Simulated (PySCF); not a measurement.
Intended: CH4N2S, charge +1, doublet, at a GFN2-xTB geometry (a state made from the parent by changing its charge; the spin is typed, not shown lowest), TPSS/def2-SVP in PySCF.

PySCF was given this input:
```python
from pyscf import gto, scf, dft

mol = gto.M(
    atom='''
N     0.85701023   -1.23389854   -0.33776127
C    -0.09092390   -0.36993804   -0.03277824
N    -1.34163823   -0.73788600    0.16305192
S     0.32162045    1.30856292    0.11594481
H     0.67048975   -2.22384010   -0.43665512
H     1.80925744   -0.92929171   -0.48350750
H    -1.63576943   -1.70355071    0.08866988
H    -2.05196560   -0.05820427    0.39601073
''',
    basis='def2-svp',
    charge=1,
    spin=1,
    verbose=3,
)

mf = dft.UKS(mol)
mf.xc = 'tpss,lyp'
mf.kernel()
```

It wrote (shortened):

```
converged SCF energy = -547.788031502851  <S^2> = 0.75319447  2S+1 = 2.0031919
```

Task: Why isn't this the intended calculation, and what should change?

Result: The correlation part of another functional was typed. The run ends without an error, but with the wrong result: -547.78803 Eh against -547.73942 Eh for the correct input (-30.50 kcal/mol). Signs: functional in use tpss,lyp in place of tpss. Mend: 'tpss'.
```diff
 mf = dft.UKS(mol)
-mf.xc = 'tpss,lyp'
+mf.xc = 'tpss'
 mf.kernel()
```
